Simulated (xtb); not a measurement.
xtb input (GFN1-xTB):

```bash
xtb mol.xyz --gfn 1 --opt tight --chrg 0 --uhf 0
```
mol.xyz:
```
10

F      1.34890204     0.41912652    -0.79375472
C      0.37436218     0.07369748     0.08190089
F      0.99190072    -0.07109754     1.27919053
C     -0.88901082     0.92750623     0.06623804
C     -1.56896671    -0.38367707    -0.36094099
O     -0.28397136    -1.08163743    -0.30469827
H     -0.87414125     1.72035656    -0.67576421
H     -1.16986936     1.31427114     1.04139520
H     -1.97677581    -0.40610795    -1.37002631
H     -2.27297553    -0.81284099     0.34987157
```

End of the output:

```
           -------------------------------------------------
          |                Geometry Summary                 |
           -------------------------------------------------

      molecular mass/u    :       94.0601819
   center of mass at/Å    :        0.0876494      -0.0150534       0.0115350
  moments of inertia/u·Å² :        0.8448339E+02   0.1463375E+03   0.1563093E+03
rotational constants/cm⁻¹ :        0.1995378E+00   0.1151969E+00   0.1078479E+00

 * 10 selected distances

     #   Z          #   Z                                           value/Å
     1   9 F        2   6 C                                       1.3436505
     2   6 C        3   9 F                                       1.3436505
     2   6 C        4   6 C                                       1.5271368
     4   6 C        5   6 C                                       1.5374748 (max)
     2   6 C        6   8 O                                       1.3811589
     5   6 C        6   8 O                                       1.4406231
Note: The following floating-point exceptions are signalling: IEEE_DENORMAL
normal termination of xtb
     4   6 C        7   1 H                                       1.0877939 (min)
     4   6 C        8   1 H                                       1.0877939
     5   6 C        9   1 H                                       1.0941271
     5   6 C       10   1 H                                       1.0941271

 * 4 distinct bonds (by element types)

   Z      Z             #   av. dist./Å        max./Å        min./Å
   1 H    6 C           4     1.0909605     1.0941271     1.0877939
   6 C    6 C           2     1.5323058     1.5374748     1.5271368
   6 C    8 O           2     1.4108910     1.4406231     1.3811589
   6 C    9 F           2     1.3436505     1.3436505     1.3436505

optimized geometry written to: xtbopt.xyz

           -------------------------------------------------
          | TOTAL ENERGY              -23.479786566900 Eh   |
          | GRADIENT NORM               0.000324411511 Eh/α |
          | HOMO-LUMO GAP               9.503819440040 eV   |
           -------------------------------------------------

------------------------------------------------------------------------
------------------------------------------------------------------------
 total:
 SCF:
 ANC optimizer:
```
